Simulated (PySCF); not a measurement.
C3H11AlO, charge +1, doublet, at a GFN2-xTB geometry (such geometries of metal compounds can be far from the true shape) (a state made from the parent by changing its charge; the spin is typed, not shown lowest).

Input for PySCF:
```python
from pyscf import gto, scf, dft

mol = gto.M(
    atom='''
Al    0.084874   -0.076429   -0.144976
C     1.255506    1.370158   -0.922044
H     2.021902    0.895901   -1.535556
H     1.755572    1.936976   -0.132615
H     0.688668    2.055884   -1.554439
C     1.114733   -1.182491    1.228067
H     1.666842   -0.530193    1.903266
H     1.813369   -1.805342    0.674801
H     0.431984   -1.816355    1.792010
C    -1.271339   -1.183568   -1.141452
H    -1.913376   -0.569446   -1.776053
H    -1.893280   -1.759983   -0.451611
H    -0.737219   -1.887160   -1.780789
O    -1.084384    0.983126    0.911846
H    -1.987276    0.741407    1.162067
H    -0.868877    1.842283    1.301419
''',
    basis='6-31g',
    charge=1,
    spin=1,
    verbose=4,
)

mf = dft.UKS(mol)
mf.xc = 'r2scan'
mf.kernel()
```

**Question.** What does this run give for the nuclear repulsion energy, HOMO energy, Mulliken (on the basis functions themselves) charges in atom order, <S^2>, total energy?

**Answer.** 
```
Quantity                                                                                                                                                                                                                Result
------------------------------------------------------------------  ----------------------------------------------------------------------------------------------------------------------------------------------------------
nuclear repulsion energy                                                                                                                                                                                           236.2361 Eh
HOMO energy                                                                                                                                                                                                          -11.01 eV
Mulliken (on the basis functions themselves) charges in atom order  Al1 1.13, C2 -0.89, H3 0.25, H4 0.23, H5 0.24, C6 -0.78, H7 0.27, H8 0.27, H9 0.27, C10 -0.90, H11 0.24, H12 0.23, H13 0.25, O14 -0.80, H15 0.49, H16 0.49
<S^2>                                                                                                                                                                                                                    0.755
total energy                                                                                                                                                                                                      -438.1069 Eh
```

These values belong to the state on which the SCF converged, which isn't shown to be the lowest.
